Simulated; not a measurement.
A made-up structure of C2H6BN, closed shell:

B1  (-1.109, 1.188, -0.705)
C2  (-0.957, -0.102, -0.243)
C3  (0.239, -0.810, 0.332)
N4  (1.464, -0.039, 0.435)
H5  (-1.284, 2.278, -1.109)
H6  (-1.875, -0.695, -0.315)
H7  (-0.007, -1.184, 1.332)
H8  (2.314, -0.137, 0.991)
H9  (1.321, 0.776, 1.020)
H10  (1.753, 0.290, -0.479)
(Å)

It is relaxed with PBE-D4/def2-SVP and then PBE0-D4/def2-TZVP. Atoms count as bonded within 1.22 times the sum of their covalent radii (H–H: 0.88 Å). The end point is not checked to be a true minimum.

Question: Does its bonding change? (Judge from chemistry; the calculation decides.)

Answer: Computed: Yes. Formed: B1–H9; broken: N4–H9.

Where it ends: The first stage lowers the energy by 5.06 eV in 27 steps. It ends as C₂H₆BN ([BH2][CH][CH][NH2]):
```
10
angstrom
B -0.6274 1.4057 -0.4892
C -0.7478 -0.0148 -0.0267
C 0.2926 -0.7561 0.4647
N 1.5618 -0.3554 0.6128
H -1.5695 2.0130 -0.9120
H -1.6955 -0.5433 -0.0588
H 0.1306 -1.7846 0.7835
H 2.2619 -0.9667 0.9845
H 0.4296 1.9881 -0.4504
H 1.8235 0.5795 0.3496
```

Labels in which every atom is bracketed show which atoms are joined, not bond orders.

For scale, one of the runs: PBE0-D4/def2-TZVP relaxation, 160 basis functions, launched by `dft run in.yaml --threads 2 --pin off --events-out ev --progress --plain --max-ram 4352MiB`. The run took about 23 s on 2 CPU threads of an Arm Neoverse V1 (shared host).
